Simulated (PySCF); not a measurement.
C2H8FNOSi, SMILES C[Si@@](N)(O)CF. Heavy atoms are numbered as in [CH3:1][Si@@:2]([NH2:3])([OH:4])[CH2:5][F:6]. Hydrogens are named by the atom that carries them.

Geometry: r2SCAN-D4/def2-SVP. The structure was generated by enumeration; whether it is a known compound was not checked. The values are those of a single conformer.

All values below come from PySCF with PBE/def2-TZVP.

ESP charges are fitted to the potential on shells at 1.4 to 2.0 van der Waals radii. Atomic charges (e), one atom of each kind:

```csv
atom,ESP fit,Löwdin,meta-Löwdin,Mulliken,IAO
C1 (CH3),-0.79,-0.44,___,-0.49,-0.77
Si2,1.05,-0.03,1.16,0.46,1.34
N3 (NH2),-1.12,-0.23,___,-0.57,-0.85
O4 (OH),-0.76,-0.10,-0.74,-0.49,-0.79
C5 (CH2),-0.18,-0.42,___,-0.07,-0.30
F6,-0.23,0.07,-0.32,-0.22,-0.33
H on C1,0.18,0.14,0.14,0.14,0.17
H on N3,0.40,0.16,___,0.23,0.27
H on O4,0.44,0.17,0.35,0.31,0.36
H on C5,0.10,0.12,___,0.10,0.15
```

Problem. Complete the blanks. (Estimate from the structure and the level; the computed values follow.)

Solution. 
- C1 (CH3), meta-Löwdin: -0.64
- N3 (NH2), meta-Löwdin: -0.73
- C5 (CH2), meta-Löwdin: -0.20
- H on N3, meta-Löwdin: 0.23
- H on C5, meta-Löwdin: 0.12

Computed Mayer and Wiberg (Löwdin basis) orders of the bonds:
```csv
bond,Mayer,Wiberg
C1–Si2,0.97,1.17
Si2–N3,1.20,1.50
Si2–O4,1.27,1.63
Si2–C5,0.93,1.06
C5–F6,0.96,1.63
```
